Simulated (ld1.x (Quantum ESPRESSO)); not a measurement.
## PBE RRKJ dataset for ytterbium, scalar-relativistic all-electron reference.

The input file (ld1.x (Quantum ESPRESSO) 7.5):

```
&input
   title='Yb', zed=70., rel=1, dft='PBE', iswitch=3,
   config='[Xe] 4f14 5d0 6s2 6p0',
   nld=4, rlderiv=3.75, eminld=-6.0, emaxld=5.0, deld=0.02
 /
 &inputp
   pseudotype=2, tm=.false., rho0=0.01, lloc=2,
   nlcc=.false.,
   file_pseudopw='Yb.UPF', file_wfcaegen='ae.wfc', file_wfcncgen='nc.wfc', file_beta='beta', file_chi='chi'
 /
4
5S  1  0   2.00   0.00  2.00  2.00  0.0
5P  2  1   6.00   0.00  2.25  2.25  0.0
4F  4  3  14.00   0.00  0.70  0.70  0.0
5D  3  2   0.00   0.00  3.45  3.45  0.0
 &test
   configts(1)='4f14 5s2 5p6 5d0 6s2 6p0'
 /
```

Command:

```bash
ld1.x < Yb.in > Yb.out
```

Output (shortened: banner, matrices, multipoles, cross overlaps and the repeated all-electron block are left out):

```
[... start of the log left out ...]
      Wfc   5S  rcut= 2.017  Estimated cut-off energy=       13.63 Ry
      Using 4 Bessel functions for this wfc, rho(0) = 0.010
      This function has    0 nodes for 0 < r <    2.017

      Wfc   5P  rcut= 2.229  Estimated cut-off energy=       36.92 Ry
      This function has    0 nodes for 0 < r <    2.229

      Wfc   4F  rcut= 0.706  Estimated cut-off energy=      590.34 Ry
      This function has    0 nodes for 0 < r <    0.706

     ------------------- End of pseudopotential generation -------------------

     Computing logarithmic derivative in   3.74445

       Warning: n=4, l=3 expected 0 nodes, found 1
       Setting wfc to zero for this iteration
       (This warning will only be printed once per wavefunction)

       Warning: n=1, l=0 expected 0 nodes, found 1
       Setting wfc to zero for this iteration
       (This warning will only be printed once per wavefunction)

       Warning: n=2, l=1 expected 0 nodes, found 1
       Setting wfc to zero for this iteration
       (This warning will only be printed once per wavefunction)

       Warning: n=2, l=0 expected 1 nodes, found 2
       Setting wfc to zero for this iteration
       (This warning will only be printed once per wavefunction)

 %%%%%%%%%%%%%%%%%%%%%%%%%%%%%%%%%%%%%%%%%%%%%%%%%%%%%%%%%%%%%%%%%%%%%%%%%%%%%%
     Error in routine run_pseudo (1):
     Errors in PS-KS equation
 %%%%%%%%%%%%%%%%%%%%%%%%%%%%%%%%%%%%%%%%%%%%%%%%%%%%%%%%%%%%%%%%%%%%%%%%%%%%%%

     stopping ...
```

The run stopped because the pseudo-atom solver did not find the valence states with the expected number of nodes, which is the usual sign of a ghost state.

The run took about 0.98 s on one core of a shared server CPU.
